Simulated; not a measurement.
Two structures of C₃H₈BN, singlet, reached by relaxing down either side of one saddle point (PBE0-D4/def2-TZVP). Energies are electronic, without zero-point energy. Basis: def2-TZVPP and def2-QZVPP; cores frozen in the correlated methods. Extrapolation: Hartree–Fock as exp(−7.88 √X), correlation as X^−2.97. First:

```csv
atom,x (Å),y (Å),z (Å)
B1,-0.9419,-0.4403,1.1187
C2,-0.9932,1.0726,1.6747
H3,-2.0055,-0.8581,0.7020
H4,-0.4286,-1.2377,1.8802
N5,-0.0171,-0.4704,-0.1288
C6,0.6668,-0.4702,-1.0440
C7,1.5290,-0.4803,-2.2010
H8,-1.6426,1.1050,2.5543
H9,-1.4051,1.7827,0.9496
H10,-0.0134,1.4477,1.9896
H11,2.5242,-0.1269,-1.9261
H12,1.1201,0.1713,-2.9751
H13,1.6073,-1.4953,-2.5944
```

Second:

```xyz
13
angstrom
B -1.2094 -1.7825 1.0523
C 0.0464 1.5562 0.4330
H -2.3280 -2.0209 0.6912
H -0.6784 -2.4114 1.9246
N -0.5280 -0.7775 0.4592
C 0.1009 0.1492 -0.0881
C 0.9526 -0.0835 -1.3024
H -0.6036 1.6226 1.3032
H -0.3185 2.2335 -0.3448
H 1.0502 1.8964 0.7045
H 1.9850 0.2188 -1.1033
H 0.5972 0.5307 -2.1352
H 0.9337 -1.1316 -1.5943
```

Question: Which bonds change from the first to the second?

Answer: CH₅B ([BH2][CH3]) + C₂H₃N (CC#N) → C₃H₈BN ([BH2][N][C]([CH3])[CH3]); bonds formed: C2–C6; dative contacts that become bonds: B1–N5; bonds broken: B1–C2.

Question: Give the saddle point's structure and its height above each. (Judge from chemistry; the value comes from the calculation.)

Answer: By the calculation: 154.8 kJ/mol above the first and 228.4 kJ/mol above the second (CCSD(T) at an estimated basis limit (MP2 extrapolated from triple and quadruple zeta, plus CCSD(T) − MP2 in triple zeta)).
```json
{"atom": "B1", "x (Å)": "-0.9371", "y (Å)": "-0.8541", "z (Å)": "0.9783"}
{"atom": "C2", "x (Å)": "-0.3248", "y (Å)": "0.8586", "z (Å)": "0.7187"}
{"atom": "H3", "x (Å)": "-2.1199", "y (Å)": "-0.7285", "z (Å)": "0.8271"}
{"atom": "H4", "x (Å)": "-0.4846", "y (Å)": "-1.1178", "z (Å)": "2.0569"}
{"atom": "N5", "x (Å)": "-0.2858", "y (Å)": "-1.7223", "z (Å)": "-0.1615"}
{"atom": "C6", "x (Å)": "0.1739", "y (Å)": "-0.6383", "z (Å)": "-0.4324"}
{"atom": "C7", "x (Å)": "1.0566", "y (Å)": "0.0144", "z (Å)": "-1.4168"}
{"atom": "H8", "x (Å)": "-0.9316", "y (Å)": "1.1106", "z (Å)": "1.5885"}
{"atom": "H9", "x (Å)": "-0.6882", "y (Å)": "1.4660", "z (Å)": "-0.1092"}
{"atom": "H10", "x (Å)": "0.7051", "y (Å)": "1.1158", "z (Å)": "0.9617"}
{"atom": "H11", "x (Å)": "1.9071", "y (Å)": "0.4933", "z (Å)": "-0.9308"}
{"atom": "H12", "x (Å)": "0.5154", "y (Å)": "0.7679", "z (Å)": "-1.9905"}
{"atom": "H13", "x (Å)": "1.4140", "y (Å)": "-0.7657", "z (Å)": "-2.0903"}
```

The T1 diagnostic stays at or below 0.015. The start structure is not quite a true minimum (one mode of 26i cm⁻¹).

Labels in which every atom is bracketed show which atoms are joined, not bond orders.

For scale, one of the runs: CCSD(T)/def2-TZVPP, 267 basis functions, launched by `dft run in.yaml --threads 4 --pin off --events-out ev --progress --plain --max-ram 9574MiB`. The run took 2.3 min on 4 CPU threads of an Arm Neoverse V2 (shared host), with 7.1 GiB of host memory at its peak.
